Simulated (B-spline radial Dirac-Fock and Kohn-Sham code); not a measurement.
## Form factor and incoherent scattering function of Np⁶¹⁺

System: the Np⁶¹⁺ ion, configuration [Ar] 3d10 4s2 4p2.

Input of the calculation (task.json; shells as n, l, electrons):

```json
{"items": [{
  "Z": 93,
  "q": 61,
  "cfg": [[1, 0, 2], [2, 0, 2], [2, 1, 6], [3, 0, 2], [3, 1, 6], [3, 2, 10], [4, 0, 2], [4, 1, 2]],
  "A": 237,
  "rrms": 5.7436,
  "do": ["scatter"],
  "s": [0.0, 0.05, 0.1, 0.15, 0.2, 0.25, 0.3, 0.35, 0.4, 0.45, 0.5, 0.6, 0.7, 0.8, 0.9, 1.0, 1.1, 1.2, 1.4, 1.6, 1.8, 2.0, 2.5, 3.0, 3.5, 4.0, 5.0, 6.0],
  "pz": [0, 0.1, 0.2, 0.3, 0.4, 0.5, 0.6, 0.8, 1.0, 1.2, 1.4, 1.6, 1.8, 2.0, 2.5, 3.0, 4.0, 5.0, 7.0, 10.0, 15.0, 20.0, 30.0, 40.0, 60.0, 100.0],
  "hv_scatter": [2000, 17479.3, 20000, 30000, 50000, 100000, 200000, 500000]
}]}
```

Command: `python xray_run.py task.json out`

Model: Dirac-Fock orbitals of the configuration average with a finite nucleus. Program: a radial atomic solver. f₀ is the Fourier transform of the spherical electron density, S the Waller-Hartree incoherent function, and s = sin θ/λ. The electron scattering factor follows from the Mott-Bethe formula f_e = 0.023934 Å⁻¹·(Z − f₀)/s².

```csv
s (Å⁻¹),f₀,S,f_e (Å)
0,32.000,0.000,–
0.05,31.985,0.016,584.131
0.1,31.941,0.063,146.139
0.15,31.868,0.142,65.029
0.2,31.765,0.250,36.640
0.25,31.635,0.388,23.499
0.3,31.477,0.553,16.361
0.35,31.292,0.745,12.057
0.4,31.081,0.961,9.262
0.45,30.845,1.200,7.346
0.5,30.586,1.459,5.975
0.6,30.002,2.029,4.188
0.7,29.339,2.655,3.110
0.8,28.610,3.319,2.408
0.9,27.826,4.006,1.926
1,27.000,4.702,1.580
1.1,26.143,5.398,1.322
1.2,25.267,6.085,1.126
1.4,23.498,7.414,0.849
1.6,21.759,8.668,0.666
1.8,20.097,9.847,0.539
2,18.539,10.958,0.446
2.5,15.147,13.473,0.298
3,12.414,15.652,0.214
3.5,10.229,17.549,0.162
4,8.523,19.221,0.126
5,6.330,22.009,0.083
6,5.225,24.121,0.058
```

f₀ starts at the number of electrons, 32, and has fallen to half at s ≈ 2.37 Å⁻¹. The sum of ⟨r²⟩ over the electrons is 0.8014 bohr². For an ion f_e diverges as s goes to zero, because of the net charge.
